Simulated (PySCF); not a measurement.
B(F)3(OMe2) (C2H6BF3O), SMILES COC.FB(F)F (of its parts, which are bonded in the computed structure), neutral, multiplicity 1.

Geometry: PBE-D3(BJ)/def2-SVP. The isomer is the one that the SMILES or the coordinates give; other isomers of the formula were not compared.

Computed with PySCF with PBE/def2-TZVP.

Symmetry labels are those of the subgroup Cs that the program uses (full group Cs).

Computed valence orbital energies around the gap with their symmetry:
```tsv
orbital	symmetry	energy (eV)
HOMO−7	A"	-10.26
HOMO−6	A'	-9.60
HOMO−5	A"	-9.60
HOMO−4	A'	-9.28
HOMO−3	A'	-9.07
HOMO−2	A"	-9.03
HOMO−1	A"	-8.46
HOMO	A'	-7.83
LUMO	A'	-0.18
LUMO+1	A'	0.31
LUMO+2	A"	0.99
LUMO+3	A'	1.30
```
